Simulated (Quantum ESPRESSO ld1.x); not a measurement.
The run below uses ld1.x (Quantum ESPRESSO 7.5).

```
 &input
    zed=87.0,
    iswitch=1,
    rel=1,
    lsd=1,
    dft='PW',
    config='[Hg] 6p5 7s0 5f0 6d0 7p0',
    prefix='ld1',
    max_out_wfc=37,
    file_charge='ld1.rho',
 /
```

Command: `OMP_NUM_THREADS=1 ld1.x < ld1.in > ld1.out`

It prints:

```
     Program LD1 v.7.5 starts

     --------------------------- All-electron run ----------------------------

     scalar relativistic calculation

     atomic number is 87.00
     dft =PW   lsd =1 sic =0 latt =0  beta=0.20 tr2=1.0E-14
     Exchange-correlation= PW
                           (   1   4   0   0   0   0   0)
     mesh =2135 r(mesh) = 100.09221 a.u. xmin = -8.00 dx = 0.00800
     1 Ry =  13.60569312 eV, c = 137.03599908

     n l     nl                  e(Ry)          e(Ha)          e(eV)
     1 0     1S 1( 1.00)     -7449.7948     -3724.8974   -101359.6219
     2 0     2S 1( 1.00)     -1363.9219      -681.9610    -18557.1031
     2 1     2P 1( 3.00)     -1153.0561      -576.5280    -15688.1270
     3 0     3S 1( 1.00)      -337.3186      -168.6593     -4589.4539
     3 1     3P 1( 3.00)      -277.9256      -138.9628     -3781.3703
     4 0     4S 1( 1.00)       -82.4586       -41.2293     -1121.9066
     4 1     4P 1( 3.00)       -63.0236       -31.5118      -857.4798
     3 2     3D 1( 5.00)      -221.9864      -110.9932     -3020.2793
     5 0     5S 1( 1.00)       -17.5097        -8.7548      -238.2310
     5 1     5P 1( 3.00)       -11.7486        -5.8743      -159.8476
     4 2     4D 1( 5.00)       -42.0051       -21.0025      -571.5080
     6 0     6S 1( 1.00)        -3.2672        -1.6336       -44.4520
     5 2     5D 1( 5.00)        -5.4342        -2.7171       -73.9362
     4 3     4F 1( 7.00)       -19.1720        -9.5860      -260.8485
     6 1     6P 1( 3.00)        -2.0079        -1.0040       -27.3192
     7 0     7S 1( 0.00)        -0.9042        -0.4521       -12.3017
     5 3     5F 1( 0.00)        -0.5391        -0.2695        -7.3343
     6 2     6D 1( 0.00)        -0.8444        -0.4222       -11.4891
     7 1     7P 1( 0.00)        -0.6124        -0.3062        -8.3325
     1 0     1S 2( 1.00)     -7449.7926     -3724.8963   -101359.5918
     2 0     2S 2( 1.00)     -1363.9208      -681.9604    -18557.0873
     2 1     2P 2( 3.00)     -1153.0544      -576.5272    -15688.1045
     3 0     3S 2( 1.00)      -337.3172      -168.6586     -4589.4348
     3 1     3P 2( 3.00)      -277.9241      -138.9620     -3781.3495
     4 0     4S 2( 1.00)       -82.4564       -41.2282     -1121.8769
     4 1     4P 2( 3.00)       -63.0212       -31.5106      -857.4478
     3 2     3D 2( 5.00)      -221.9850      -110.9925     -3020.2599
     5 0     5S 2( 1.00)       -17.5039        -8.7519      -238.1526
     5 1     5P 2( 3.00)       -11.7421        -5.8710      -159.7590
     4 2     4D 2( 5.00)       -42.0025       -21.0012      -571.4731
     6 0     6S 2( 1.00)        -3.2271        -1.6136       -43.9070
     5 2     5D 2( 5.00)        -5.4226        -2.7113       -73.7777
     4 3     4F 2( 7.00)       -19.1693        -9.5846      -260.8114
     6 1     6P 2( 2.00)        -1.9648        -0.9824       -26.7319
     7 0     7S 2( 0.00)        -0.8898        -0.4449       -12.1066
     5 3     5F 2( 0.00)        -0.5098        -0.2549        -6.9362
     6 2     6D 2( 0.00)        -0.8171        -0.4085       -11.1169
     7 1     7P 2( 0.00)        -0.6047        -0.3023        -8.2271

     final scf error:  6.8E-15 reached in  25 iterations

     Etot =  -48490.257021 Ry,  -24245.128510 Ha, -659743.556480 eV
     Total magnetization:    1.00 Bohr mag.

     Ekin =   55860.186244 Ry,   27930.093122 Ha,  760016.551834 eV
     Encl = -121767.422960 Ry,  -60883.711480 Ha,-1656730.189175 eV
     Eh   =   18246.907325 Ry,    9123.453663 Ha,  248261.821510 eV
     Exc  =    -829.927630 Ry,    -414.963815 Ha,  -11291.740648 eV

     normalization and overlap integrals

     s(1S/1S) =  1.000000  <r> =   0.0148  <r2> =    0.0003  r(max) =   0.0090
     s(1S/2S) = -0.047135
     s(1S/3S) = -0.020654
     s(1S/4S) = -0.010397
     s(1S/5S) = -0.005038
     s(1S/6S) = -0.002114
     s(1S/7S) = -0.000916
     s(2S/2S) =  1.000000  <r> =   0.0622  <r2> =    0.0046  r(max) =   0.0526
     s(2S/3S) = -0.013475
     s(2S/4S) = -0.006453
     s(2S/5S) = -0.003092
     s(2S/6S) = -0.001294
     s(2S/7S) = -0.000560
     s(2P/2P) =  1.000000  <r> =   0.0572  <r2> =    0.0040  r(max) =   0.0444
     s(2P/3P) = -0.010314
     s(2P/4P) = -0.004697
     s(2P/5P) = -0.002130
     s(2P/6P) = -0.000796
     s(2P/7P) = -0.000350
     s(3S/3S) =  1.000000  <r> =   0.1605  <r2> =    0.0295  r(max) =   0.1487
     s(3S/4S) = -0.004762
     s(3S/5S) = -0.002196
     s(3S/6S) = -0.000913
     s(3S/7S) = -0.000395
     s(3P/3P) =  1.000000  <r> =   0.1636  <r2> =    0.0311  r(max) =   0.1499
     s(3P/4P) = -0.003947
     s(3P/5P) = -0.001723
     s(3P/6P) = -0.000640
     s(3P/7P) = -0.000281
     s(4S/4S) =  1.000000  <r> =   0.3503  <r2> =    0.1384  r(max) =   0.3309
     s(4S/5S) = -0.001584
     s(4S/6S) = -0.000643
     s(4S/7S) = -0.000277
     s(4P/4P) =  1.000000  <r> =   0.3754  <r2> =    0.1600  r(max) =   0.3528
     s(4P/5P) = -0.001267
     s(4P/6P) = -0.000461
     s(4P/7P) = -0.000202
     s(3D/3D) =  1.000000  <r> =   0.1484  <r2> =    0.0258  r(max) =   0.1217
     s(3D/4D) = -0.002899
     s(3D/5D) = -0.001080
     s(3D/6D) = -0.000305
     s(5S/5S) =  1.000000  <r> =   0.7490  <r2> =    0.6275  r(max) =   0.7019
     s(5S/6S) = -0.000408
     s(5S/7S) = -0.000174
     s(5P/5P) =  1.000000  <r> =   0.8472  <r2> =    0.8066  r(max) =   0.7851
     s(5P/6P) = -0.000284
     s(5P/7P) = -0.000123
     s(4D/4D) =  1.000000  <r> =   0.3916  <r2> =    0.1766  r(max) =   0.3556
     s(4D/5D) = -0.000881
     s(4D/6D) = -0.000245
     s(6S/6S) =  1.000000  <r> =   1.7316  <r2> =    3.3517  r(max) =   1.5622
     s(6S/7S) = -0.000090
     s(5D/5D) =  1.000000  <r> =   1.0335  <r2> =    1.2192  r(max) =   0.9067
     s(5D/6D) = -0.000140
     s(4F/4F) =  1.000000  <r> =   0.3972  <r2> =    0.1864  r(max) =   0.3129
     s(4F/5F) = -0.000247
     s(6P/6P) =  1.000000  <r> =   2.1429  <r2> =    5.1556  r(max) =   1.8929
     s(6P/7P) = -0.000058
     s(7S/7S) =  1.000000  <r> =   3.9717  <r2> =   17.5550  r(max) =   3.6770
     s(5F/5F) =  1.000000  <r> =   2.7207  <r2> =    9.4464  r(max) =   1.7334
     s(6D/6D) =  1.000000  <r> =   3.2577  <r2> =   12.0317  r(max) =   2.8013
     s(7P/7P) =  1.000000  <r> =   5.0164  <r2> =   28.1231  r(max) =   4.6371
     s(1S/1S) =  1.000000  <r> =   0.0148  <r2> =    0.0003  r(max) =   0.0090
     s(1S/2S) = -0.047135
     s(1S/3S) = -0.020654
     s(1S/4S) = -0.010397
     s(1S/5S) = -0.005038
     s(1S/6S) = -0.002122
     s(1S/7S) = -0.000901
     s(2S/2S) =  1.000000  <r> =   0.0622  <r2> =    0.0046  r(max) =   0.0526
     s(2S/3S) = -0.013475
     s(2S/4S) = -0.006453
     s(2S/5S) = -0.003092
     s(2S/6S) = -0.001299
     s(2S/7S) = -0.000551
     s(2P/2P) =  1.000000  <r> =   0.0572  <r2> =    0.0040  r(max) =   0.0444
     s(2P/3P) = -0.010314
     s(2P/4P) = -0.004697
     s(2P/5P) = -0.002130
     s(2P/6P) = -0.000795
     s(2P/7P) = -0.000346
     s(3S/3S) =  1.000000  <r> =   0.1605  <r2> =    0.0295  r(max) =   0.1487
     s(3S/4S) = -0.004762
     s(3S/5S) = -0.002196
     s(3S/6S) = -0.000916
     s(3S/7S) = -0.000388
     s(3P/3P) =  1.000000  <r> =   0.1636  <r2> =    0.0311  r(max) =   0.1499
     s(3P/4P) = -0.003947
     s(3P/5P) = -0.001723
     s(3P/6P) = -0.000639
     s(3P/7P) = -0.000278
     s(4S/4S) =  1.000000  <r> =   0.3503  <r2> =    0.1384  r(max) =   0.3309
     s(4S/5S) = -0.001584
     s(4S/6S) = -0.000645
     s(4S/7S) = -0.000273
     s(4P/4P) =  1.000000  <r> =   0.3754  <r2> =    0.1600  r(max) =   0.3528
     s(4P/5P) = -0.001267
     s(4P/6P) = -0.000460
     s(4P/7P) = -0.000200
     s(3D/3D) =  1.000000  <r> =   0.1484  <r2> =    0.0258  r(max) =   0.1217
     s(3D/4D) = -0.002899
     s(3D/5D) = -0.001081
     s(3D/6D) = -0.000297
     s(5S/5S) =  1.000000  <r> =   0.7490  <r2> =    0.6274  r(max) =   0.7019
     s(5S/6S) = -0.000409
     s(5S/7S) = -0.000171
     s(5P/5P) =  1.000000  <r> =   0.8469  <r2> =    0.8060  r(max) =   0.7851
     s(5P/6P) = -0.000283
     s(5P/7P) = -0.000122
     s(4D/4D) =  1.000000  <r> =   0.3916  <r2> =    0.1766  r(max) =   0.3556
     s(4D/5D) = -0.000882
     s(4D/6D) = -0.000238
     s(6S/6S) =  1.000000  <r> =   1.7293  <r2> =    3.3445  r(max) =   1.5622
     s(6S/7S) = -0.000088
     s(5D/5D) =  1.000000  <r> =   1.0318  <r2> =    1.2149  r(max) =   0.9067
     s(5D/6D) = -0.000136
     s(4F/4F) =  1.000000  <r> =   0.3972  <r2> =    0.1863  r(max) =   0.3129
     s(4F/5F) = -0.000243
     s(6P/6P) =  1.000000  <r> =   2.1482  <r2> =    5.1873  r(max) =   1.8929
     s(6P/7P) = -0.000057
     s(7S/7S) =  1.000000  <r> =   4.0100  <r2> =   17.8892  r(max) =   3.7065
     s(5F/5F) =  1.000000  <r> =   2.8174  <r2> =   10.2190  r(max) =   1.7196
     s(6D/6D) =  1.000000  <r> =   3.3138  <r2> =   12.4637  r(max) =   2.8238
     s(7P/7P) =  1.000000  <r> =   5.0663  <r2> =   28.6809  r(max) =   4.6744

     ------------------------ End of All-electron run ------------------------
```

Run on one thread of a shared host, so times are rough (Intel(R) Xeon(R) Processor @ 2.60GHz): 0.97 s of CPU time, 1 s wall, 25 iterations on 2135 mesh points.
